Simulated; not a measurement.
Trial structure: GeCl3(OH), start shape: square pyramidal with the centre at the apex.

```xyz
6

Ge    -0.3442     0.0000     0.6071
O      1.2951     0.0000    -0.1573
H      2.0382     0.0000     0.4662
Cl    -0.3442     1.9566    -0.3053
Cl    -2.3008     0.0000    -0.3053
Cl    -0.3442    -1.9566    -0.3053
```
Charge 0, spin multiplicity 1.

Q: Where does a relaxation with PBE0/def2-TZVP, restricted as run take it?

A: After 16 energy evaluations the energy has fallen by 540.5 kJ/mol and the intended bonds are there, in a shape that is tetrahedral. The end point (Cs): first-order saddle, 102i cm⁻¹. The lowest imaginary mode moves mainly H3. The symmetry of the start probably held the run here.
Followed downhill from there, the structure relaxes by a further 0.73 kJ/mol and now the bonds are those of the previous point, in a shape that is tetrahedral (now against before: another conformation, Cl–Ge–O–H torsions 59/61/179° against 0/120°). The end point (Cs): minimum.

Final distances Ge1–O2 1.747 Å, Ge1–Cl4 2.109 Å, Ge1–Cl5 2.125 Å, Ge1–Cl6 2.125 Å; angles at Ge1 106, 108, 110, 110, 111, 111°.

Bonds are judged by distance (1.2 times the sum of covalent radii, 1.32 for bridging hydrogen, 1.5 where pieces are held stiffly; atoms across a flat four-ring of two O, N, S or halogen bridges, and doubly bridged s-block atoms, are not joined).
